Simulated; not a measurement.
Reactions of CH3ClMg (`[CH3][Mg][Cl]`).

Computed with an electronic-structure code on PBE0-D4/def2-TZVP structures; ΔE is electronic, products minus reactants. CBS: MP2 limit from def2 TZ/QZ plus the TZ coupled-cluster correction, frozen cores. This one scheme is used for every species. For Br, Mg, Se outer-core shells are correlated without core-valence functions, which leaves a few kJ/mol of doubt a bond. Scalar relativity is left out up to krypton. One conformer a species, not always the lowest.

Question: Order these by ΔE at CCSD(T)/CBS, lowest first. (Estimate.)
A. `[CH3][Mg][Cl]` + CH₃OH → `C[O][Mg][CH3]` + HCl
B. `[CH3][Mg][Cl]` + `CB(F)[SeH]` → `C[Se]B(C)F` + `[MgH][Cl]`
C. `[CH3][Mg][Cl]` + NH₃ → `[NH2][Mg][Cl]` + CH₄
D. `[CH3][Mg][Cl]` + `[SiH3]N([SiH3])[Si]Cl` → `[SiH3][N]([SiH3])[Mg][Cl]` + `C[Si]Cl`
E. `[CH3][Mg][Cl]` + HBr → `[CH3][Mg][Br]` + HCl
F. `[CH3][Mg][Cl]` + CH₃OH → `C[O][Mg][Cl]` + CH₄
G. `[CH3][Mg][Cl]` + `SSS` → `CSSS` + `[MgH][Cl]`
H. `[CH3][Mg][Cl]` + `O[SiH3]` → `[SiH3][O][Mg][Cl]` + CH₄

Answer: H (-1.75 eV), F (-1.36 eV), C (-0.71 eV), E (-0.10 eV), D (+0.20 eV), G (+0.31 eV), B (+0.43 eV), A (+0.85 eV).

Largest T1 diagnostic: 0.014, for `SSS`.

Wall times of runs on species here (2 to 11 atoms): PBE0-D4/def2-TZVP relaxation (20 runs), 0.65 to 48 s each; PBE0-D4/def2-TZVP vibrational analysis (20 runs), 1.5 s to 5.4 min each. They ran on 2 to 4 threads of various AMD EPYC, Arm Neoverse and Intel Xeon processors (where recorded). Some hosts were shared, so the times are rough. The program was a development build.
